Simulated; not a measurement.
CH$_{4}$N (SMILES [CH2]N), doublet, geometry from GFN2-xTB.

The input:
Input:
```yaml
crystal:
  periodic: [false, false, false]
  atoms:
    - {symbol: C, position_ang: [0.11969841, 0.72071728, -0.00763830]}
    - {symbol: N, position_ang: [-0.08484190, -0.65766184, 0.00683957]}
    - {symbol: H, position_ang: [-0.51938453, -1.00090422, 0.85240262]}
    - {symbol: H, position_ang: [-0.52837018, -1.01721263, -0.82720202]}
    - {symbol: H, position_ang: [0.46666690, 1.15768540, 0.90941225]}
    - {symbol: H, position_ang: [0.45679066, 1.13976065, -0.93666007]}
basis:
  gaussian:
    orbitals: def2-SVP
hamiltonian:
  xc: blyp
magnetization: {spin_polarized: true, initial_magnetization: 1}
```

Q: What is the computed <S^2> (BLYP/def2-SVP)?

A: 0.752

Q: Give the number of basis functions at the level BLYP/def2-SVP.

A: 48

Q: Estimate the total energy that BLYP/def2-SVP returns for this input.

A: -95.0800 Eh
